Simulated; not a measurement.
`CC(C)(C)N[SiH3]`, charge 0, multiplicity 1.

(1) Give a relaxed structure at PBE0-D4/def2-TZVP. (Best estimate.)

## Answers

(1) Computed: 
Z-matrix (Å, degrees):
```
C
C 1 1.529
H 1 1.093 2 110.5
H 1 1.093 2 110.5 3 -119.5
H 1 1.094 2 111.4 3 120.5
C 2 1.525 1 109.7 3 179.4
C 2 1.523 1 109.6 3 -60.2
N 2 1.462 1 110.7 3 59.9
H 6 1.092 2 110.4 1 179.4
H 6 1.094 2 110.6 1 -60.9
H 6 1.093 2 111.1 1 58.7
H 7 1.092 2 110.9 1 179.8
H 7 1.092 2 110.3 1 -59.9
H 7 1.095 2 111.4 1 59.1
Si 8 1.718 2 127.2 1 -85.0
H 8 1.009 2 112.4 1 68.8
H 15 1.495 8 114.8 2 50.8
H 15 1.486 8 105.6 2 170.2
H 15 1.488 8 112.2 2 -70.7
```
This is one stationary point; other conformers may exist.

Wall-clock time of a run on this molecule (19 atoms): PBE0-D4/def2-TZVP relaxation, 68 s. It ran on 4 threads of Arm Neoverse V2. The host was shared, so the time is rough. The program was a development build.
